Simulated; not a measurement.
Es53+, 46 electrons, occupied as [Kr] 4d10. All-electron calculation, non-relativistic Kohn-Sham, LB94 model potential, spin-polarised, spherical densities, point nucleus; relativity is left out, which matters for an element this heavy. Program: a radial shooting solver on a logarithmic mesh with Libxc functionals.

Normalised radial functions P(r) = r R(r), r in bohr:

r              3d       4s       4p
0.0008225  0.0000   0.1393   0.0036
0.001179   0.0001   0.1926   0.0072
0.00169    0.0003   0.2618   0.0145
0.002422   0.0008   0.3474   0.0287
0.003444   0.0022   0.4420   0.0552
0.004936   0.0061   0.5345   0.1052
0.007075   0.0169   0.5884   0.1938
0.01014    0.0450   0.5449   0.3396
0.01454    0.1151   0.3285   0.5525
0.02083    0.2774  -0.1045   0.8002
0.02986    0.6157  -0.6542   0.9535
0.0428     1.2186  -0.9540   0.7590
0.06135    2.0568  -0.4888  -0.0042
0.08794    2.7886   0.7156  -1.0444
0.126      2.8053   1.3498  -1.2359
0.1792     1.8979   0.0571   0.2133
0.2569     0.7247  -1.9133   1.9700
0.3682     0.1269  -1.8763   1.8242
0.5278     0.0074  -0.6014   0.5951
0.7564     0.0001  -0.0542   0.0570

3d: eigenvalue -7100.5 eV, 0 radial nodes, <r> = 0.127 bohr, 90 % of the charge inside 0.195 bohr. 4s: eigenvalue -3691.5 eV, 3 radial nodes at r = 0.0194, 0.0720, 0.181 bohr, <r> = 0.308 bohr, 90 % of the charge inside 0.434 bohr. 4p: eigenvalue -3551.8 eV, 2 radial nodes at r = 0.0613, 0.173 bohr, <r> = 0.304 bohr, 90 % of the charge inside 0.432 bohr.

Timing: the calculation behind this needed 0.19 s of wall time on one thread (processor not recorded).
